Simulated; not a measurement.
Values are calculated unless marked as measured or tabulated.
All-electron atom: the lawrencium ion Lr3+ in [Rn] 5f14.

Level of theory: scalar-relativistic Kohn-Sham, LDA (Slater exchange, Perdew-Wang correlation), spin-polarised, spherical densities, finite nucleus; Fermi nuclear charge, rms radius 5.95 fm (estimated from 0.836 A^(1/3) + 0.57 fm) (a radial shooting solver on a logarithmic mesh with Libxc functionals).

Energy parts (eV):
total: -1019683.03
kinetic: 1267016.13
electron-nucleus: -2641988.07
Hartree: 370629.03
exchange-correlation: -15340.12

Orbitals (lengths in bohr, moments of r in powers of bohr; <r^-3> diverges for s and p1/2; r(90%) holds 90 % of the orbital's charge):
orbital,occ.,eigenvalue (eV),<r^-3>,<r>,<r^2>,r(90%)
1s,2,-153663.9,-,0.01143,0.0001871,0.0215
2s,2,-30089.24,-,0.04793,0.002751,0.0754
2p,6,-23851.26,78050,0.04634,0.002642,0.0761
3s,2,-7879.457,-,0.1242,0.01770,0.183
3p,6,-6190.611,19810,0.1312,0.02001,0.196
3d,10,-4973.704,1955,0.1202,0.01686,0.186
4s,2,-2151.609,-,0.2660,0.07986,0.380
4p,6,-1602.660,5524,0.2919,0.09671,0.421
4d,10,-1139.184,507.5,0.3014,0.1043,0.444
4f,14,-679.2502,117.9,0.2898,0.09727,0.443
5s,2,-523.7046,-,0.5349,0.3200,0.753
5p,6,-345.2992,1472,0.6101,0.4180,0.866
5d,10,-184.0377,114.4,0.7020,0.5597,1.02
6s,2,-96.9561,-,1.171,1.531,1.66
6p,6,-55.7826,223.7,1.485,2.477,2.14
5f,14,-37.8549,14.86,0.9824,1.168,1.56

The highest occupied level is 5f at -37.855 eV. For comparison, the ionisation energy in NIST's Atomic Spectra Database is 43.6 eV (semi-empirical). In exact Kohn-Sham theory the highest level is minus the ionisation energy, but local and semilocal functionals leave it too shallow, through self-interaction and a potential that decays too fast; potentials with the right tail come closer. Summed over all electrons, <r^2> = 46.50 bohr^2, which gives a Langevin (diamagnetic) susceptibility term of -36.8 x 10^-6 cm^3/mol. The electron density at the nucleus is 1.773e+07 e/bohr^3 (large components only). The density falls to 0.001 e/bohr^3 at r = 3.21 bohr.

Beside tabulated values, note that scalar-relativistic runs lack spin-orbit coupling.

Time and hardware: the calculation behind this took 0.36 s on one thread (processor not recorded).
